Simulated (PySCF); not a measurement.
Someone meant to run CASSCF(10,8)/6-31G* (PySCF) on HBrZn, singlet, at a GFN2-xTB geometry (such geometries of metal compounds can be far from the true shape).

The PySCF input:
```python
from pyscf import gto, scf, mcscf
import numpy

mol = gto.M(
    atom='''
Zn   -0.00000000   -0.00000000   -1.15550691
H    -0.00000000   -0.00000000   -2.62558154
Br    0.00000000    0.00000000    1.06545111
''',
    basis='6-31g*',
    verbose=4,
)

mf = scf.RHF(mol)
mf.kernel()
mc = mcscf.CASSCF(mf, 8, 11)
mc.fix_spin_(ss=0.0)
mc.kernel()
occ = numpy.linalg.eigvalsh(mc.fcisolver.make_rdm1(mc.ci, mc.ncas, mc.nelecas))[::-1]
ss = mc.fcisolver.spin_square(mc.ci, mc.ncas, mc.nelecas)[0]
print('natural occupations', occ.round(4), ' <S^2>', round(ss, 4))
```

Output, abridged:

```
******** <class 'pyscf.scf.hf.RHF'> ********
method = RHF
initial guess = minao
damping factor = 0
level_shift factor = 0
DIIS = <class 'pyscf.scf.diis.CDIIS'>
diis_start_cycle = 1
diis_space = 8
diis_damp = 0
SCF conv_tol = 1e-09
SCF conv_tol_grad = None
SCF max_cycles = 50
direct_scf = True
direct_scf_tol = 1e-13
Set gradient conv threshold to 3.16228e-05
Initial guess from minao.
init E= -4348.80667824111
  HOMO = -0.378531317150574  LUMO = 0.0253048845983832  gap/eV = 10.98894
cycle= 1 E= -4350.18818962841  delta_E= -1.38  |g|= 0.232  |ddm|= 1.37
  HOMO = -0.373623527182846  LUMO = 0.0488076735521595  gap/eV = 11.49494
cycle= 2 E= -4350.21557241654  delta_E= -0.0274  |g|= 0.0992  |ddm|= 0.537
  HOMO = -0.410082320208707  LUMO = 0.0585500647165304  gap/eV = 12.75214
cycle= 3 E= -4350.21805123287  delta_E= -0.00248  |g|= 0.0303  |ddm|= 0.133
  HOMO = -0.411434609237743  LUMO = 0.0602361487325346  gap/eV = 12.83482
cycle= 4 E= -4350.2183326606  delta_E= -0.000281  |g|= 0.00695  |ddm|= 0.047
  HOMO = -0.410250937411523  LUMO = 0.0601005495254507  gap/eV = 12.79892
cycle= 5 E= -4350.21835717806  delta_E= -2.45e-05  |g|= 0.00206  |ddm|= 0.0171
  HOMO = -0.410060213088688  LUMO = 0.060016024003082  gap/eV = 12.79143
cycle= 6 E= -4350.21835780986  delta_E= -6.32e-07  |g|= 0.000602  |ddm|= 0.00201
  HOMO = -0.410042042249888  LUMO = 0.0599986279700266  gap/eV = 12.79046
cycle= 7 E= -4350.2183579084  delta_E= -9.85e-08  |g|= 0.000114  |ddm|= 0.000945
  HOMO = -0.410055677965125  LUMO = 0.059995736554278  gap/eV = 12.79075
cycle= 8 E= -4350.21835791464  delta_E= -6.24e-09  |g|= 3.03e-05  |ddm|= 0.000272
  HOMO = -0.410049220581738  LUMO = 0.059997311460577  gap/eV = 12.79062
cycle= 9 E= -4350.21835791513  delta_E= -4.87e-10  |g|= 6.81e-06  |ddm|= 7.28e-05
  HOMO = -0.410049526027581  LUMO = 0.0599971423781465  gap/eV = 12.79062
Extra cycle  E= -4350.21835791515  delta_E= -2.91e-11  |g|= 2.8e-06  |ddm|= 1.24e-05
converged SCF energy = -4350.21835791515
Traceback (most recent call last):
  File "input.py", line 18, in <module>
  File "site-packages/pyscf/mcscf/mc1step.py", line 870, in kernel
  File "site-packages/pyscf/mcscf/casci.py", line 875, in check_sanity
  File "site-packages/pyscf/mcscf/casci.py", line 825, in ncore
AssertionError
```

Question: What went wrong, and how is it mended?

Answer: The active electrons leave an odd number for the core. The run stops with an error: `AssertionError`. Mend: 10 active electrons.
```diff
 mf.kernel()
-mc = mcscf.CASSCF(mf, 8, 11)
+mc = mcscf.CASSCF(mf, 8, 10)
 mc.fix_spin_(ss=0.0)
```
The mended run converges to -4350.25298 Eh.
